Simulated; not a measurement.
A set of 12 reactions (redistribution), with CCSD(T)/CBS values in kJ/mol:

```tsv
reaction	ΔE
`B[Se][AlH][CH3]` + `C[SiH2][GeH3]` → `B[Se][SiH2]C` + `[CH3][AlH][GeH3]`	55.9
`C=C[SiH](C)S` + `BO[SiH2]F` → `B[SiH](C)S` + `C=CO[SiH2]F`	234.4
`C=N[SiH2][GeH3]` + `CNBN` → `CN[BH][GeH3]` + `C=N[SiH2]N`	41.8
`N[Si]Cl` + `[SiH3]N([SiH3])[Si]Cl` → `N[Si]N([SiH3])[SiH3]` + `Cl[Si]Cl`	27.6
`OC[SiH2]O[SiH3]` + `CB(F)CCl` → `OC[SiH2]CCl` + `CB(F)O[SiH3]`	-23.6
`C[O][GeH2][I]` + `[OH][Ti]([OH])([OH])[F]` → `C[O][GeH2][OH]` + `[OH][Ti]([OH])([F])[I]`	20.7
`B[SiH](N)P` + `[F][AlH][F]` → `B[SiH](N)F` + `[F][AlH][PH2]`	20.5
`[F][Ti]([F])([SH])[Cl]` + `C[O][W](=[O])([OH])([Cl])[Cl]` → `C[O][Ti]([F])([SH])[Cl]` + `[O]=[W]([OH])([F])([Cl])[Cl]`	16.8
`C[SiH2]OCO` + `C=C[Si](N)(O)F` → `N[SiH2]OCO` + `C=C[Si](C)(O)F`	3.4
`C=C[O][AlH][SnH3]` + `C=[C](O)[AlH2]` → `C=[C]([AlH2])[SnH3]` + `C=C[O][AlH][OH]`	-153.3
`CC(C)[S][Al]([CH3])[CH3]` + `C#C[SiH3]` → `C#[C][Al]([CH3])[CH3]` + `CC(C)S[SiH3]`	31.1
`N[Si]([SiH3])(Cl)O[SiH3]` + `C[NH][GeH2][CH3]` → `C[NH][GeH2][SiH3]` + `CO[Si](N)([SiH3])Cl`	175.8
```

Program: an electronic-structure code. Geometries: PBE0-D4/def2-TZVP. ΔE: electronic, gas phase. CCSD(T)/CBS is the MP2 limit (def2-TZVPP, def2-QZVPP) plus CCSD(T) − MP2 in def2-TZVPP, frozen cores. This one scheme is used for every species. DFT in def2-TZVPP. B3LYP here is the variant with VWN-RPA as its local correlation; programs differ in this. Elements past krypton have def2 core potentials. For Ge, I, Se, Sn, Ti, W outer-core shells are correlated without core-valence functions, which leaves a few kJ/mol of doubt a bond. Scalar relativity is left out up to krypton. One conformer a species, not always the lowest. Close contacts that the SMILES don't draw, and that count in the energies: H···Al 1.94 Å in `B[Se][AlH][CH3]`.

Question: Give the mean, mean absolute and largest difference (level minus CCSD(T)/CBS, kJ/mol) for: PBE-D4, r2SCAN-D4, PBE0-D4, ωB97X-V, ωB97M-V, PBE, r2SCAN, B3LYP, MP2/def2-TZVPP, SCS-MP2/def2-TZVPP, CCSD/def2-TZVPP, HF/def2-QZVPP, HF/CBS(def2), CCSD/CBS(def2). (An estimate is asked.)

Answer: Computed: 
```
             level  mean  mean absolute  largest
            PBE-D4   1.5           12.3     35.6
         r2SCAN-D4   2.0            6.3     17.5
           PBE0-D4   1.4            8.5     27.5
           ωB97X-V  -0.8            5.2     13.8
           ωB97M-V   0.8            2.6      9.0
               PBE   0.7           12.4     38.6
            r2SCAN   1.8            6.4     18.1
             B3LYP  -1.5            7.3     19.2
    MP2/def2-TZVPP   1.0            5.5    -15.0
SCS-MP2/def2-TZVPP  -0.8            4.5    -11.9
   CCSD/def2-TZVPP  -0.9            2.6    -11.6
     HF/def2-QZVPP  -5.0           11.9    -61.4
      HF/CBS(def2)  -5.0           11.9    -61.2
    CCSD/CBS(def2)  -0.3            2.6    -10.7
```

The largest T1 diagnostic in the set is 0.025, for `[F][Ti]([F])([SH])[Cl]` (customary mark 0.02).

CCSD(T)/CBS is a level of theory with its own doubt, and the functionals carry their triple-zeta basis error, so these figures describe this set and don't rank the functionals.

Wall times of runs on species here (3 to 20 atoms): PBE-D4/def2-TZVPP single point (48 runs), 0.85 to 8 s each on 2 to 4 threads, plus one NVIDIA H100 GPU for 8 of the runs; r2SCAN-D4/def2-TZVPP single point (48 runs), 1.5 to 14 s each on 2 to 4 threads, plus one NVIDIA H100 GPU for 8 of the runs; B97M-V/def2-TZVPP single point (30 runs), 2.4 to 25 s each on 2 to 4 threads, plus one NVIDIA H100 GPU for 2 of the runs; CCSD(T)/def2-QZVPP single point (3 runs), 11 s to 6.5 min each on 2 threads, plus one NVIDIA H100 GPU for one of the runs; PBE0-D4/def2-TZVP relaxation (48 runs), 4.9 s to 2.6 min each on 2 to 4 threads, plus one NVIDIA H100 GPU for 8 of the runs; PBE0-D4/def2-TZVP vibrational analysis (28 runs), 7.5 s to 6.6 min each on 2 to 4 threads. They ran on various AMD EPYC, Arm Neoverse and Intel Xeon processors (where recorded). Some hosts and some GPUs were shared, and the program was a development build.
